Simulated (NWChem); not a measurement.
System: C2H6O2Si; SMILES [SiH3]C1OCO1

The following NWChem deck was run.

```
start job
memory heap 200 mb stack 900 mb global 1100 mb
geometry units angstroms noautoz
  Si     0.133395    -1.676301     0.000000
  C     -0.616146     0.093238     0.000000
  O     -0.088543     0.925525    -1.027765
  C      0.435676     1.735640     0.000000
  O     -0.088543     0.925525     1.027765
  H     -0.324369    -2.406117     1.219634
  H      1.619464    -1.554233     0.000000
  H     -0.324369    -2.406117    -1.219634
  H     -1.727603     0.093037     0.000000
  H      0.020741     2.764588     0.000000
  H      1.543594     1.779739     0.000000
end
basis spherical
  * library def2-svp
end
dft
  xc m06-2x
  iterations 150
  mulliken
end
task dft energy
```

Coordinates come from a PBE0/def2-SVP optimisation.

**Question.** Predict the main results of this run. (M06-2X/def2-SVP.) Quantities: energy (Ha); highest occupied level (eV); orbital gap (eV); dipole (D).

**Answer.** 
```
Quantity                      Result
---------------------------  -------
energy (Ha)                  -519.31
highest occupied level (eV)    -8.17
orbital gap (eV)                9.91
dipole (D)                      0.13
```
